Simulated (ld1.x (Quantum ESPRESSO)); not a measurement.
# Pseudopotential generation for boron (B): ultrasoft, PBEsol, scalar-relativistic.

```
Element                 : B (Z = 5)
Generator               : ld1.x (Quantum ESPRESSO) 7.5
Type                    : ultrasoft
Functional              : PBEsol
Relativity              : scalar-relativistic
Frozen core             : [He]
Valence charge          : 3
Reference configuration : 2s2 2p1
Partial waves           : 2s (bound): rcut 1.25, rcutus 1.55 bohr; 2s channel at -0.35 Ry: rcut 1.25, rcutus 1.55 bohr; 2p (bound): rcut 2.45, rcutus 3.45 bohr; 2p channel at 0.1 Ry: rcut 2.45, rcutus 3.45 bohr; 3d channel at 0.45 Ry: rcut 2.85, rcutus 3.40 bohr; 3d channel at 2.75 Ry: rcut 2.85, rcutus 3.40 bohr
Local potential         : all-electron potential smoothed inside 1.60 bohr (lloc = -1)
Core correction         : Bessel-smoothed model core, default radius (core density twice the valence density)
Augmentation charge     : PSQ, inside the norm-conserving radii
```

All-electron outer shells of the reference configuration (PBEsol, scalar-relativistic, ld1.x):

```csv
shell,level (eV),outermost node (bohr),outermost maximum (bohr)
1s,-179.55,–,0.21
2s,-9.36,0.46,1.52
2p,-3.56,–,1.59
```

Calculated quality:

```json
{
 "Largest excitation error": "+32 meV (all-electron minus pseudo) for 2s1 2p0, out of 7 test configurations",
 "Lowest eigenvalue of the overlap operator": "-12.63 (d channel); it is negative, so in a basis up to 400 Ry S is not positive definite and the file is unfit for use",
 "Density cutoff estimated by the generator": "148 Ry"
}
```

The ghost test of this file was not conclusive. Its overlap operator is not positive definite in a basis up to 400 Ry (lowest eigenvalue d -12.63), so the file is unfit for use: the generalised eigenproblem breaks down once the basis is large enough, and its test numbers describe a broken file.

Generation and tests took about 1.1 s on one core of a shared server CPU.
